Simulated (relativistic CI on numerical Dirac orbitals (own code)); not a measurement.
Method of calculation: Dirac-Coulomb-Breit CI, KLI orbitals optimised for each configuration, a model potential for QED, unscaled Slater integrals (own radial code, finite nucleus).

Configuration list (outside the closed core [Ne]): 3s²3p², 3s²3p3d, 3s3p³, 3s²3d², 3p⁴, 3s3p²3d, 3p²3d², 3s3p3d², 3p³3d, 3s²3d4s, 3s²3d4p, 3s²3p4s, 3s3p3d4s, 3s²3p4p, 3p³4s, 3s3p3d4p, 3s²3p4d, 3p³4p, 3s²3p4f, 3s3p²4s, 3p²3d4s, 3p²3d4p, 3s3p²4p, 3s3p²4d, 3s3p²4f, 3s²4s², 3s²3p5s, 3s²4s4p, 3s²3p5p, 3s²3p5d, 3s²3p5f, 3s²4p², 3s²3p5g, 3s3p4s², 3s3p4s4p, 3s3p²5s. Levels of other configurations are missing.

At this charge energies of transitions that change n are usually good to better than 1 %, and those within a shell (Δn = 0) to a few per cent.

Outline of the computed level scheme of Fm LXXXVII. Lowest level of each configuration: 3s²3p² ³P0 at 0.00 eV; 3s3p³ ³P°2 at 1876.81 eV; 3s²3p3d ³F°2 at 1914.72 eV; 3s3p²3d ³D1 at 2206.22 eV; 3p⁴ ³P2 at 3803.28 eV; 3s²3d² ³P0 at 3897.58 eV.

Some strong electric-dipole decays among the lowest 45 levels: 3s²3p3d ³D°1 → 3s²3p² ³P0 (8.9e+13 s⁻¹); 3s3p²3d ³D1 → 3s3p³ ¹P°1 (8.6e+13 s⁻¹); 3s²3p3d ³P°1 → 3s²3p² ³P1 (7.7e+13 s⁻¹); 3s3p³ ¹D°2 → 3s²3p² ¹D2 (7.5e+13 s⁻¹); 3s²3p3d ³P°0 → 3s²3p² ³P1 (6.2e+13 s⁻¹); 3s²3d² ³P0 → 3s3p³ ¹P°1 (5.9e+13 s⁻¹); 3s3p²3d ³D2 → 3s3p³ ³P°2 (5.1e+13 s⁻¹); 3s3p³ ³P°1 → 3s²3p² ¹D2 (4.6e+13 s⁻¹).

LS names give the leading component of a level, which can be under half, so a name can repeat, a term be missing and a line seem to break the LS rules.

The run behind this took 2.6 s of wall time on one thread (processor not recorded).
